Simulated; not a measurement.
Es80+, configuration [Ar] 3d1 (the NIST ground configuration).

All-electron calculation, scalar-relativistic Kohn-Sham, PBEsol, spin-polarised, spherical densities, finite nucleus; open shells are filled with parallel spins first (spin-orbit coupling, left out, can overturn this in heavy ions); Fermi nuclear charge, rms radius 5.85 fm (estimated from 0.836 A^(1/3) + 0.57 fm). Program: a radial shooting solver on a logarithmic mesh with Libxc functionals.

Energy parts (eV):
part                       energy
total                  -699506.92
kinetic                 890814.49
electron-nucleus      -1646154.08
Hartree                  63022.59
exchange-correlation     -7189.92

Orbitals (lengths in bohr, moments of r in powers of bohr; r(max) is where P^2 peaks):
[
 {"orbital": "1s up", "occ.": "1", "eigenvalue (eV)": "-146135.6", "<1/r>": "140.8", "r(max)": "0.007067"},
 {"orbital": "1s down", "occ.": "1", "eigenvalue (eV)": "-146135.4", "<1/r>": "140.8", "r(max)": "0.007067"},
 {"orbital": "2s up", "occ.": "1", "eigenvalue (eV)": "-33759.31", "<1/r>": "33.46", "r(max)": "0.04286"},
 {"orbital": "2s down", "occ.": "1", "eigenvalue (eV)": "-33751.64", "<1/r>": "33.47", "r(max)": "0.04285"},
 {"orbital": "2p up", "occ.": "3", "eigenvalue (eV)": "-28630.78", "<1/r>": "26.74", "r(max)": "0.03741"},
 {"orbital": "2p down", "occ.": "3", "eigenvalue (eV)": "-28623.91", "<1/r>": "26.74", "r(max)": "0.03740"},
 {"orbital": "3s up", "occ.": "1", "eigenvalue (eV)": "-13146.46", "<1/r>": "12.93", "r(max)": "0.1186"},
 {"orbital": "3s down", "occ.": "1", "eigenvalue (eV)": "-13136.04", "<1/r>": "12.93", "r(max)": "0.1186"},
 {"orbital": "3p up", "occ.": "3", "eigenvalue (eV)": "-11691.24", "<1/r>": "11.06", "r(max)": "0.1217"},
 {"orbital": "3p down", "occ.": "3", "eigenvalue (eV)": "-11681.31", "<1/r>": "11.06", "r(max)": "0.1218"},
 {"orbital": "3d up", "occ.": "1", "eigenvalue (eV)": "-10754.26", "<1/r>": "10.17", "r(max)": "0.09815"},
 {"orbital": "3d down", "occ.": "0", "eigenvalue (eV)": "-10741.62", "<1/r>": "10.17", "r(max)": "0.09819"},
 {"orbital": "4s up", "occ.": "0", "eigenvalue (eV)": "-6843.638", "<1/r>": "6.624", "r(max)": "0.2409"},
 {"orbital": "4s down", "occ.": "0", "eigenvalue (eV)": "-6839.761", "<1/r>": "6.620", "r(max)": "0.2410"},
 {"orbital": "4p up", "occ.": "0", "eigenvalue (eV)": "-6268.024", "<1/r>": "5.893", "r(max)": "0.2521"},
 {"orbital": "4p down", "occ.": "0", "eigenvalue (eV)": "-6264.377", "<1/r>": "5.890", "r(max)": "0.2522"}
]

The highest occupied level is 3d up at -10754.3 eV. The density falls to 0.001 e/bohr^3 at r = 0.43 bohr. The spin density at the nucleus is -132.4 e/bohr^3 (1s -22.1, 2s -388.2, 3s 277.9).

Cost: the calculation behind this took 0.13 s of wall time on one thread (processor not recorded).
